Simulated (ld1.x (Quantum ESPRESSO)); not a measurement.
# In (Z = 49): RRKJ pseudisation with BP86, scalar-relativistic reference atom.

indium, norm-conserving RRKJ (Kleinman–Bylander form), made with ld1.x (Quantum ESPRESSO) 7.5 (BP86, scalar-relativistic). Core [Kr] 4d10, reference 5s1 5p0 (charge +2). Waves: 5s (bound): rc 2.10 bohr; 5p (bound, empty): rc 2.40 bohr; 5d channel at 0.1 Ry: rc 2.15 bohr. Local part: all-electron potential smoothed inside 1.90 bohr (lloc = -1). Core correction: none.

All-electron outer shells of the reference configuration (BP86, scalar-relativistic, ld1.x):

| shell | level (eV) | outermost node (bohr) | outermost maximum (bohr) |
| --- | --- | --- | --- |
| 5s | -23.85 | 1.02 | 2.03 |
| 5p | -16.27 | 1.13 | 2.45 |

**Question.** Does this generation succeed?

**Answer.** No. ld1.x (Quantum ESPRESSO) 7.5 stopped with "compute_phi: phi has nodes before r_c": the RRKJ expansion in Bessel functions gave a pseudo-wave with a node inside its radius. Before that it printed "This function has    1 nodes for 0 < r <    2.082".

Run time: the run behind this lasted 0.59 s of wall time on one thread (processor not recorded).
